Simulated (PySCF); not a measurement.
# Basis-set dependence of population analyses: `CB[AsH2]`

Species: CH6AsB.
Bonds: C1–B2, B2–As3. Hydrogens: H4, H5, H6 on C1; H7 on B2; H8, H9 on As3.

PBE0 throughout (PySCF), one geometry, spherical d and f functions. One conformer (not necessarily the lowest) at the PBE0-D3(BJ)/def2-SVP geometry, without solvent, vibrations or thermal averaging. The calculation is non-relativistic, for arsenic too. Atoms taken as equivalent share a column and are averaged.

Mulliken charges (e):

| basis | functions | C1 | B2 | As3 | H4/H5/H6 | H7 | H8/H9 |
| --- | --- | --- | --- | --- | --- | --- | --- |
| STO-3G | 34 | -0.337 | +0.100 | +0.138 | +0.083 | -0.049 | -0.050 |
| pcSseg-0 | 55 | -1.000 | +0.189 | -0.147 | +0.252 | +0.090 | +0.056 |
| 6-31G | 57 | -0.691 | +0.095 | +0.072 | +0.186 | +0.004 | -0.020 |
| 6-31G* | 72 | -0.696 | +0.197 | -0.225 | +0.195 | +0.010 | +0.065 |
| cc-pVDZ | 85 | -0.128 | -0.064 | -0.007 | +0.061 | +0.006 | +0.005 |
| def2-SVP | 90 | -0.165 | -0.037 | +0.007 | +0.068 | +0.005 | -0.007 |
| pcSseg-1 | 105 | -0.516 | +0.194 | -0.249 | +0.139 | +0.035 | +0.059 |
| aug-cc-pVDZ | 136 | +0.590 | -0.430 | -0.608 | -0.247 | +0.632 | +0.279 |
| def2-TZVP | 146 | -0.413 | -0.013 | -0.142 | +0.141 | +0.026 | +0.059 |
| cc-pVTZ | 187 | -0.331 | -0.027 | +0.029 | +0.110 | +0.022 | -0.011 |

IAO charges (e):

| basis | functions | C1 | B2 | As3 | H4/H5/H6 | H7 | H8/H9 |
| --- | --- | --- | --- | --- | --- | --- | --- |
| STO-3G | 34 | -0.530 | -0.066 | +0.305 | +0.144 | +0.005 | -0.073 |
| pcSseg-0 | 55 | -0.565 | -0.041 | +0.085 | +0.166 | +0.023 | +0.001 |
| 6-31G | 57 | -0.576 | -0.027 | +0.108 | +0.167 | +0.021 | -0.014 |
| 6-31G* | 72 | -0.561 | +0.001 | +0.090 | +0.161 | +0.012 | -0.012 |
| cc-pVDZ | 85 | -0.560 | -0.017 | +0.111 | +0.161 | +0.016 | -0.016 |
| def2-SVP | 90 | -0.550 | -0.016 | +0.116 | +0.158 | +0.012 | -0.018 |
| pcSseg-1 | 105 | -0.561 | -0.020 | +0.115 | +0.161 | +0.016 | -0.016 |
| aug-cc-pVDZ | 136 | -0.573 | -0.014 | +0.102 | +0.165 | +0.016 | -0.013 |
| def2-TZVP | 146 | -0.576 | -0.017 | +0.113 | +0.166 | +0.017 | -0.016 |
| cc-pVTZ | 187 | -0.577 | -0.017 | +0.110 | +0.166 | +0.017 | -0.016 |

Hirshfeld charges (e):

```csv
basis,functions,C1,B2,As3,H4/H5/H6,H7,H8/H9
STO-3G,34,-0.108,+0.121,+0.036,+0.021,-0.078,-0.017
pcSseg-0,55,-0.181,+0.093,+0.063,+0.046,-0.066,-0.023
6-31G,57,-0.168,+0.097,+0.031,+0.047,-0.058,-0.022
6-31G*,72,-0.167,+0.107,+0.004,+0.047,-0.058,-0.014
cc-pVDZ,85,-0.184,+0.102,+0.044,+0.049,-0.064,-0.023
def2-SVP,90,-0.189,+0.103,+0.046,+0.050,-0.064,-0.022
pcSseg-1,105,-0.193,+0.109,+0.047,+0.048,-0.063,-0.022
aug-cc-pVDZ,136,-0.200,+0.104,+0.049,+0.051,-0.059,-0.023
def2-TZVP,146,-0.195,+0.103,+0.046,+0.050,-0.060,-0.022
cc-pVTZ,187,-0.194,+0.103,+0.046,+0.051,-0.060,-0.024
```

Some averages cover members that differ in this geometry, most widely: H4/H5/H6, Mulliken in aug-cc-pVDZ -0.281 to -0.192; H8/H9, Mulliken in aug-cc-pVDZ +0.263 to +0.295; H4/H5/H6, IAO in def2-SVP +0.142 to +0.173; H4/H5/H6, IAO in pcSseg-1 +0.145 to +0.176 e.

Q: Which scheme is steadiest as the basis changes?

A: Largest range over the bases for any column: Hirshfeld 0.09 e, IAO 0.22 e, Mulliken 1.59 e. Hirshfeld charges move least and Mulliken charges most, counted in e. Without the minimal STO-3G basis the ranges are Hirshfeld 0.06, IAO 0.04, Mulliken 1.59 e.

Q: How much do the charges still move between the two largest bases, def2-TZVP and cc-pVTZ?

A: At most, over all atoms: Mulliken 0.170 e, IAO 0.003 e, Hirshfeld 0.002 e.

Q: What do the same runs give for the total energy, the frontier levels and the dipole moment?

A: 
```
      basis  energy (Eh)  HOMO (eV)  LUMO (eV)  μ (D)
     STO-3G   -2276.0757      -4.63       1.83   1.19
   pcSseg-0   -2299.3615      -7.21      -1.50   1.54
      6-31G   -2301.6784      -6.99      -1.16   1.50
     6-31G*   -2301.7675      -7.01      -1.11   1.33
    cc-pVDZ   -2302.0352      -7.04      -1.28   1.14
   def2-SVP   -2301.7396      -7.08      -1.32   1.16
   pcSseg-1   -2301.8181      -7.18      -1.41   1.11
aug-cc-pVDZ   -2302.0399      -7.14      -1.41   1.06
  def2-TZVP   -2302.0852      -7.13      -1.38   1.04
    cc-pVTZ   -2302.1264      -7.14      -1.39   1.08
```

The dipole is fixed by the density alone, so its range of 0.50 D shows that the density itself changes with the basis, not only its division among atoms.

Time and hardware: 10 timed runs behind this (inputs of 9 atoms) took 3.1 to 16 s of wall time each (median 7.4 s), on one thread (processor not recorded). Of these: PBE0/STO-3G NMR shielding, 3.1 s; PBE0/pcSseg-1 NMR shielding, 5.8 s; PBE0/6-31G* NMR shielding, 7 s; PBE0/def2-SVP NMR shielding, 7.8 s; PBE0/aug-cc-pVDZ NMR shielding, 10 s; PBE0/cc-pVTZ NMR shielding, 16 s. The times give a sense of scale, and aren't a controlled comparison.
